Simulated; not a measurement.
Cs2+, 53 electrons, occupied as [Kr] 4d10 5s2 5p5.

Method: scalar-relativistic Kohn-Sham, BLYP, spin-unpolarised, spherical densities, finite nucleus; Fermi nuclear charge, rms radius 4.8041 fm; computed with a radial shooting solver on a logarithmic mesh with Libxc functionals.

Energy parts (eV):
total: -211876.79
kinetic: 223229.52
electron-nucleus: -511809.41
Hartree: 81932.94
exchange-correlation: -5229.85

Orbitals (lengths in bohr, moments of r in powers of bohr; r(max) is where P^2 peaks; r(90%) holds 90 % of the orbital's charge):
orbital  occ.  eigenvalue (eV)  r(90%)      <r^2>      <r>   r(max)
1s          2        -35818.95  0.0470  0.0009251  0.02611  0.01678
2s          2        -5633.028   0.173    0.01483   0.1121  0.09489
2p          6        -5055.488   0.160    0.01177  0.09820  0.07617
3s          2        -1184.212   0.439     0.1022   0.2991   0.2725
3p          6        -998.3492   0.445     0.1023   0.2970   0.2666
3d         10        -725.3483   0.429    0.08840   0.2736   0.2203
4s          2        -236.9195   1.000     0.5446   0.6946   0.6423
4p          6        -177.4711    1.08     0.6218   0.7392   0.6726
4d         10         -90.9297    1.26     0.8129   0.8357   0.7202
5s          2         -42.4564    2.45      3.261    1.703    1.528
5p          5         -28.5735    2.91      4.487    1.991    1.743

The highest occupied level is 5p at -28.574 eV. For comparison, the ionisation energy in NIST's Atomic Spectra Database is 33.195 eV (semi-empirical). In exact Kohn-Sham theory the highest level is minus the ionisation energy, but local and semilocal functionals leave it too shallow, through self-interaction and a potential that decays too fast; potentials with the right tail come closer. The density falls to 0.001 e/bohr^3 at r = 3.82 bohr.

Beside tabulated values, note that spin-unpolarised runs miss the spin-polarisation part of the exchange energy of open shells.

Time and hardware: the calculation behind this took 0.12 s (wall time) on one thread (processor not recorded).
